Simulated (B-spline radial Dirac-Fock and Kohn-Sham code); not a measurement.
## Binding energies of Es⁶⁸⁺ at several levels of theory

System: Es⁶⁸⁺, [Ar] 3d10 4s2 4p1.

The density-functional columns are spherical, spin-unpolarised Dirac-Kohn-Sham results without Breit or QED terms: −ε is minus the orbital energy of the initial state and ΔSCF the difference of two total energies. The reference in the last column comes from Dirac-Fock (average of configuration) total-energy differences with a finite nucleus, the Breit interaction including its frequency dependence, and self-energy and vacuum-polarisation corrections. All numbers are from a radial atomic solver, in eV; a selection of levels is shown. For the 1s level of heavy atoms much of the gap between ΔSCF and the reference is the Breit and QED part, -954.9 eV here; for other levels the error of the functional can be larger.

| level | LDA −ε | LDA ΔSCF | Dirac-Fock |
| --- | --- | --- | --- |
| K | 143021.3 | 143943.1 | 142981.5 |
| L1 | 31064.6 | 31279.8 | 31285.5 |
| L2 | 30249.9 | 30522.3 | 30377.5 |
| L3 | 24679.9 | 24891.0 | 24868.7 |
| M1 | 11087.6 | 11175.8 | 11232.6 |
| M2 | 10721.1 | 10815.6 | 10831.1 |
| M3 | 9355.9 | 9438.3 | 9468.0 |
| M4 | 8798.4 | 8894.2 | 8882.4 |
| M5 | 8528.4 | 8620.5 | 8617.0 |
| N1 | 5492.0 | 5536.8 | 5513.6 |
| N2,3 | 5005.3 | 5048.2 | 5036.3 |

Values without a named source are computed, but for edge energies of neutral atoms, which are taken from tables.
